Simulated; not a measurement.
`C[S][Al]([CH3])[F]` + CH₃OH → `C[O][Al]([CH3])[F]` + CH₃SH at 600 K and 1 bar (ligand exchange at the Al–S bond).

Isolated molecules relaxed with PBE0-D4/def2-TZVP; ΔE leaves out vibrations. CBS: MP2 limit from def2 TZ/QZ plus the TZ coupled-cluster correction, frozen cores. This one scheme is used for every species. One conformer a species, not always the lowest.

| species | CCSD(T)/CBS energy (Eh) | H − E (kJ/mol) | S (J/(mol·K)) |
| --- | --- | --- | --- |
| `C[S][Al]([CH3])[F]` | -819.43373 | 271.8 | 484.6 |
| CH₃OH | -115.61712 | 163.6 | 277.3 |
| `C[O][Al]([CH3])[F]` | -496.83409 | 276.0 | 469.0 |
| CH₃SH | -438.22835 | 152.3 | 296.8 |

H − E and S are ideal-gas, rigid-rotor, harmonic terms from PBE0-D4/def2-TZVP, for one conformer and one mirror image of each species. 1 Eh = 2625.50 kJ/mol, R = 8.31446 J/(mol·K).

Task: By hand: ΔE, ΔH, ΔS and ΔG.

Result: ΔE = (-496.83409) + (-438.22835) − (-819.43373) − (-115.61712) = -0.01159 Eh = -30.4 kJ/mol. Δ(H − E) = 276.0 + 152.3 − 271.8 − 163.6 = -7.1, so ΔH = -37.5 kJ/mol. ΔS = 469.0 + 296.8 − 484.6 − 277.3 = 3.9 J/(mol·K). ΔG = -37.5 − 600 × (3.9)/1000 = -39.8 kJ/mol.

Task: By hand: the equilibrium constant, and the temperature at which ΔG would vanish if ΔH and ΔS stayed fixed.

Result: log₁₀ K = −ΔG/(RT ln 10) = 3.5. ΔH and −TΔS have one sign here, so there is no such temperature. One of them is within its doubt of zero, so this could turn.

The number of gas molecules stays the same, so ΔS is small and ΔH decides. A doubt of 5 kJ/mol in ΔE shifts log₁₀ K by 0.4 here. Other conformers and mirror images would add mixing entropy, several J/(mol·K) or more a flexible species. Modes under 60 cm⁻¹, often nearly free rotors, make the harmonic entropy too high. These are equilibria of isolated gas molecules and say nothing of rates. Largest T1 diagnostic: 0.012 (customary marks: 0.02 for closed shells, 0.045 for open ones).

Wall times of runs on species here (6 to 11 atoms): PBE0-D4/def2-TZVP relaxation (4 runs), 2.7 to 59 s each; PBE0-D4/def2-TZVP vibrational analysis (4 runs), 7.5 s to 1.7 min each. They ran on 2 to 4 threads of various AMD EPYC, Arm Neoverse and Intel Xeon processors (where recorded). Some hosts were shared, and the program was a development build.
